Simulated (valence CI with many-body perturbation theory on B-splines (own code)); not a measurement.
Values are calculated unless marked as measured or tabulated.
## Hyperfine factors and g values of Md18+

Level of theory: valence CI with perturbative core correlation (CI+MBPT): five valence electrons over a frozen Dirac-Fock core [Xe] 4f14 5d10, a basis of 7 s, 7 p, 7 d, 7 f, 4 g, 2 h functions for each j, with the one-electron correlation potential Σ1 (screened to all orders), the two-electron term Σ2, the three-electron term Σ3, Breit, model QED; selected single and double excitations, second order for the rest, scaled by the run's own slope (own B-spline code, finite nucleus).

No measured levels were compared; by estimate terms of the open shell hold to a few per cent of their energy, and close levels can change places; configurations with another count of f electrons can be misplaced by thousands of cm⁻¹. Among the levels kept, up to 1400 cm⁻¹ of a level comes from second order outside the variational space, and about a tenth of that is noise between levels of different J, which matters for small intervals.

A/g_I is the dipole constant over the nuclear g factor μ/I (μ in nuclear magnetons, uniformly magnetised nucleus), B/Q the quadrupole constant per barn. Both hold the static response of the core; the bare values leave it out. Large factors of s and p1/2 electrons are usually good to 5 to 10 %; those of open d and f shells near neutrality can be off by tens of per cent, and small factors of p3/2, d and f electrons come from cancelling terms and can be off by a factor of two or in sign, in half-filled shells by more. B is blank for J = 1/2, where it vanishes, and for nearly pure S terms. Energies count from the lowest level.

Levels are named by their leading jj configuration (3d3/2^4 stands for four electrons in 3d with j = 3/2), which in mixed levels can hold well under half, so a name can repeat and another be missing. Letters in brackets count levels of one name in rising energy.

| Level | E (cm⁻¹) | g | A/g_I (MHz) | A/g_I bare | B/Q (MHz/b) | B/Q bare |
| --- | --- | --- | --- | --- | --- | --- |
| (5f5/2^3 6s^2) J=9/2 | 0.0 | 0.787 | 2300 | 2270 | 675 | 585 |
| (5f5/2^3 6s^2) J=3/2 | 16593 | 0.782 | 29.6 | 116 | -333 | -356 |
| (5f5/2^2 5f7/2 6s^2) J=11/2 [a] | 22109 | 0.975 | 1760 | 2020 | 1340 | 941 |
| (5f5/2^3 6s^2) J=5/2 | 28835 | 0.775 | 3010 | 2840 | 809 | 615 |
| (5f5/2^2 5f7/2 6s^2) J=9/2 | 33527 | 1.010 | 2010 | 2450 | -1270 | -999 |
| (5f5/2^2 5f7/2 6s^2) J=13/2 | 36342 | 1.056 | 1630 | 2130 | 2980 | 2030 |
| (5f5/2^2 5f7/2 6s^2) J=3/2 [a] | 37657 | 1.371 | 416 | 1400 | -814 | -707 |
| (5f5/2^2 5f7/2 6s^2) J=5/2 [a] | 38621 | 0.965 | 1940 | 2080 | -2570 | -1980 |
| (5f5/2^2 5f7/2 6s^2) J=7/2 [a] | 40586 | 1.017 | 2160 | 2570 | -2760 | -2080 |
| (5f5/2^2 5f7/2 6s^2) J=15/2 | 46811 | 1.098 | 1450 | 2120 | 5020 | 3390 |
| (5f5/2^2 5f7/2 6s^2) J=7/2 [b] | 47423 | 1.065 | 1440 | 1770 | 1650 | 1130 |
| (5f5/2^2 6s^2 6p1/2) J=9/2 | 51351 | 0.852 | 25300 | 24300 | 2280 | 1560 |
| (5f5/2^2 5f7/2 6s^2) J=11/2 [b] | 52838 | 1.071 | 1700 | 2160 | 1690 | 1060 |
| (5f5/2^2 5f7/2 6s^2) J=3/2 [b] | 53788 | 1.009 | -185 | 338 | 398 | 400 |
| (5f5/2^2 5f7/2 6s^2) J=5/2 [b] | 54599 | 1.140 | 1900 | 2620 | 2220 | 1670 |
| (5f5/2^2 5f7/2 6s^2) J=1/2 | 54975 | 0.326 | 4290 | 4670 |  |  |
| (5f5/2 5f7/2^2 6s^2) J=13/2 [a] | 55935 | 0.998 | 1940 | 2100 | 4010 | 2970 |
| (5f5/2 5f7/2^2 6s^2) J=9/2 [a] | 57092 | 1.126 | 4050 | 4500 | 1790 | 1200 |
| (5f5/2 5f7/2^2 6s^2) J=7/2 [a] | 64046 | 0.968 | -8750 | -7940 | -1100 | -922 |
| (5f5/2 5f7/2^2 6s^2) J=9/2 [b] | 64183 | 1.074 | 1790 | 2270 | -1040 | -752 |
| (5f5/2^2 6s^2 6p1/2) J=5/2 | 66079 | 0.746 | 46000 | 43600 | 69.1 | 474 |
| (5f5/2 5f7/2^2 6s^2) J=15/2 | 66081 | 1.055 | 1530 | 1890 | 5950 | 4220 |
| (5f5/2 5f7/2^2 6s^2) J=3/2 [a] | 67529 | 1.227 | 993 | 1400 | -203 | -48.2 |
| (5f5/2 5f7/2^2 6s^2) J=11/2 [a] | 68266 | 1.058 | 1350 | 1620 | 1430 | 977 |
| (5f5/2^2 6s^2 6p1/2) J=7/2 | 68269 | 0.923 | -12900 | -12000 | -696 | -780 |
| (5f5/2 5f7/2^2 6s^2) J=5/2 [a] | 73914 | 1.176 | 2960 | 3420 | -2510 | -1800 |
| (5f5/2^2 6s^2 6p1/2) J=3/2 | 75287 | 0.898 | -30500 | -28800 | -80.8 | 21.2 |
| (5f5/2 5f7/2^2 6s^2) J=1/2 | 76781 | 0.336 | 25700 | 24000 |  |  |
| (5f5/2 5f7/2^2 6s^2) J=11/2 [b] | 77308 | 1.126 | 4460 | 4920 | 927 | 561 |
| (5f5/2 5f7/2^2 6s^2) J=9/2 [c] | 77947 | 1.041 | 1850 | 2030 | 2080 | 1500 |
| (5f5/2 5f7/2^2 6s^2) J=7/2 [b] | 79208 | 1.359 | -16.2 | 1090 | 4410 | 3070 |
| (5f5/2 5f7/2^2 6s^2) J=13/2 [b] | 81413 | 1.063 | 2620 | 3000 | 3590 | 2690 |
| (5f5/2 5f7/2 6s^2 6p1/2) J=9/2 [a] | 85316 | 1.042 | -3960 | -3230 | 625 | 7.84 |
| (5f5/2 5f7/2^2 6s^2) J=17/2 | 86049 | 1.057 | 1530 | 1910 | 9400 | 6740 |
| (5f5/2 5f7/2 6s^2 6p1/2) J=11/2 | 86737 | 1.014 | 17400 | 16900 | 1120 | 169 |
| (5f5/2 5f7/2^2 6s^2) J=3/2 [b] | 87216 | 0.925 | -6950 | -6340 | 1620 | 1200 |
| (5f5/2 5f7/2^2 6s^2) J=5/2 [b] | 88017 | 0.972 | 2210 | 2530 | -403 | -242 |
| (5f5/2 5f7/2 6s^2 6p1/2) J=7/2 [a] | 88261 | 1.037 | 5500 | 5700 | -679 | -520 |
| (5f7/2^3 6s^2) J=15/2 | 91592 | 1.050 | 1530 | 1670 | 5570 | 4040 |
| (5f7/2^3 6s^2) J=9/2 | 91810 | 1.122 | 1880 | 2260 | -970 | -657 |

Cost: the run behind this took 27 min of wall time on one thread of Intel Xeon at 2.3 GHz. The host was shared with other jobs.
